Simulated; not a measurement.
Reactions of `C#CCC[SiH3]`.

Program: an electronic-structure code. Geometries: PBE0-D4/def2-TZVP. ΔE: electronic, gas phase. CBS: MP2 limit from def2 TZ/QZ plus the TZ coupled-cluster correction, frozen cores. This one scheme is used for every species. Double bonds are as drawn, so ΔE can hold a change between cis and trans. Functionals use def2-TZVPP. Each species was taken in one conformer, which may not be the lowest.

| reaction | CCSD(T)/CBS(def2) (eV) |
| --- | --- |
| `C#CCC[SiH3]` + `N=C(O)CO` → `OC/C(O)=N\[SiH3]` + `C#CCC` | -0.61 |
| `C#CCC[SiH3]` + `CC` → `C#CCCC` + `C[SiH3]` | ? |
| `C#CCC[SiH3]` + `CC=N` → `C#C/N=C\C` + `CC[SiH3]` | 0.24 |
| `C#CCC[SiH3]` + `[NH2][Al]([OH])[F]` → `[NH2][Al]([F])[O][SiH3]` + `C#CCC` | -1.27 |

Q: Fill in the missing values. (Best estimate.)

A: The calculation gave: `C#CCC[SiH3]` + `CC` → `C#CCCC` + `C[SiH3]`: -0.14 eV.

Largest T1 diagnostic: 0.014, for `C#C/N=C\C`.

Wall times of runs on species here: PBE0-D4/def2-TZVP vibrational analysis (9 runs), 18 s to 2.7 min each. They ran on 2 to 4 threads of Arm Neoverse V1 or Arm Neoverse V2 (where recorded). Some shared hosts; development build.
